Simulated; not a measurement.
An input meant for cis-OsMe2(PF3)4 (C₂H₆F₁₂OsP₄) (charge 0, triplet).

```yaml
crystal:
  periodic: [false, false, false]
  atoms:
    - {symbol: C, position_ang: [-0.151256, 0.071891, 2.079727]}
    - {symbol: C, position_ang: [2.010403, -0.122874, 0.101002]}
    - {symbol: F, position_ang: [-0.364608, 1.061977, -3.264043]}
    - {symbol: F, position_ang: [-0.854460, -1.243626, -3.276411]}
    - {symbol: F, position_ang: [1.301330, -0.570574, -3.086674]}
    - {symbol: F, position_ang: [-3.379035, -0.997545, -0.451499]}
    - {symbol: F, position_ang: [-3.003136, 1.249345, -0.826919]}
    - {symbol: F, position_ang: [-3.073838, 0.555704, 1.369291]}
    - {symbol: F, position_ang: [0.970211, 2.840246, -1.166373]}
    - {symbol: F, position_ang: [1.576253, 2.593279, 1.013428]}
    - {symbol: F, position_ang: [-0.683426, 3.419409, 0.250955]}
    - {symbol: F, position_ang: [0.166555, -3.569003, -0.777809]}
    - {symbol: F, position_ang: [-1.267341, -2.870256, 1.020016]}
    - {symbol: F, position_ang: [0.986754, -2.625283, 1.615754]}
    - {symbol: Os, position_ang: [-0.276415, -0.006542, -0.074006]}
    - {symbol: P, position_ang: [0.059374, -0.049123, -2.203212]}
    - {symbol: P, position_ang: [-2.300389, 0.353481, -0.065308]}
    - {symbol: P, position_ang: [0.465661, 2.173127, 0.158340]}
    - {symbol: P, position_ang: [-0.015043, -2.178948, 0.398286]}
    - {symbol: H, position_ang: [-0.595192, -0.716914, 2.499391]}
    - {symbol: H, position_ang: [-0.443395, 1.056355, 2.310401]}
    - {symbol: H, position_ang: [1.046302, 0.216198, 2.531937]}
    - {symbol: H, position_ang: [2.519290, -1.205290, -0.471687]}
    - {symbol: H, position_ang: [2.582307, -0.285444, 1.127176]}
    - {symbol: H, position_ang: [2.555633, 0.509180, -0.545621]}
basis:
  gaussian: {orbitals: def2-mTZVPP, fitting: {mean_field: def2-universal-jkfit}}
magnetization: {spin_polarized: true, initial_magnetization: 2}
hamiltonian: {xc: {name: HF}, pseudopotentials: {relativity: scalar}}
scf: {omitted_lower_state_checks: [starts]}
relax: {f_tol: 0.001, max_steps: 2}
output: {forces: true}
```

```sh
$ dft run in.yaml --threads 2 --pin off --events-out ev --progress --plain --max-ram 32768MiB --backend cuda --devices 0, --max-vram 18GiB
```

Shortened log:

```
Functional definition: HF
1921 factors; integrals over basis functions are off by at most 1.6e0 eV
mean field evaluation 1: about -74263.5822 eV, gradient 6.5e1 eV
mean field evaluation 2: about -74273.2121 eV, gradient 4.7e1 eV
mean field evaluation 4: about -74279.8595 eV, gradient 4.1e0 eV
mean field evaluation 8: about -74280.1951 eV, gradient 9.0e-1 eV
mean field evaluation 16: about -74280.4043 eV, gradient 2.2e-4 eV
mean field -74280.40426796 eV, -2729.7545077811 hartree, gradient 2.5e-5 eV, S^2 2.065142; 0 other end points of the search recorded, 0 dependent functions left out
reference -74280.40426796 eV, -2729.7545077811 hartree; 102, 100 occupied and 398, 400 virtual orbitals, 1921 factors
relax step   1: F+E_penalty+E_count = -74280.40426796 eV  Δ(F+E_penalty+E_count) = +0.000e0 eV  max|allowed force component| = 1.181e1 eV/Å  Δτ_max = 0.0000 Å  (83 SCF iters, accepted)
1921 factors; integrals over basis functions are off by at most 1.6e0 eV
mean field -74286.93473538 eV, -2729.9944980323 hartree, gradient 1.9e-5 eV, S^2 2.052840; 0 other end points of the search recorded, 0 dependent functions left out
reference -74286.93473538 eV, -2729.9944980323 hartree; 102, 100 occupied and 398, 400 virtual orbitals, 1921 factors
relax step   2: F+E_penalty+E_count = -74286.93473538 eV  Δ(F+E_penalty+E_count) = -6.530e0 eV  max|allowed force component| = 7.209e0 eV/Å  Δτ_max = 0.1946 Å  (63 SCF iters, accepted)
Error: geometry relaxation did not converge after 2 steps: max|allowed force component| = 7.21e0 eV/Å (threshold 1.0e-3). Raise `relax.max_steps` over both its present limit and 2, loosen `relax.f_tol`, or start from a geometry closer to equilibrium. Where this run's directory can be resumed (`checkpoint.write`), a resume goes on for up to `relax.max_steps` more
```

In this input the relaxation is allowed too few steps for its threshold. The SCF steps converged, but the relaxation ran out of steps.

The calculation behind this (25 atoms in its input) lasted 28 s of wall time on one NVIDIA H100 GPU, with 2 threads of AMD EPYC 7R13. The host and GPU were shared with other jobs. The program was a development build.
